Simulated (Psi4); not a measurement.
## MP2, SCS-MP2 and SOS-MP2 from spin components

System: H2Al2F4, singlet, at a GFN2-xTB geometry (such geometries of metal compounds can be far from the true shape). Level: MP2/def2-SV(P) (Psi4 1.11). Sums are taken with unrounded values, so a last digit can differ.

Here is a job for Psi4.
```
memory 2 GB

molecule {
0 1
  Al    1.26903139    0.00083624   -0.00193853
  Al   -1.26903139   -0.00083624    0.00193853
  H    -0.00079798    1.21336250    0.00103382
  F     2.03250066    0.00011001    1.43973092
  F     2.02809100    0.00256577   -1.44593373
  H     0.00079798   -1.21336250   -0.00103382
  F    -2.02809100   -0.00256577    1.44593373
  F    -2.03250066   -0.00011001   -1.43973092
}

set basis def2-sv(p)
set freeze_core true

energy('mp2')
print_variables()
```

It gave an SCF energy of -882.588697 Eh, a same-spin correlation energy of -0.234362 Eh and an opposite-spin one of -0.631383 Eh.

Problem. Work out the MP2, SCS-MP2 (6/5 and 1/3) and SOS-MP2 (1.3 and 0) correlation and total energies.

Solution. MP2: -0.631383 + (-0.234362) = -0.865744 Eh, total -883.454441 Eh, as the program printed. SCS-MP2: 1.2 × (-0.631383) + (-0.234362)/3 = -0.835780 Eh, total -883.424476 Eh. SOS-MP2: 1.3 × (-0.631383) = -0.820797 Eh, total -883.409494 Eh. Opposite spins carry 73 % of the MP2 correlation; same-spin pairs are already kept apart by exchange.
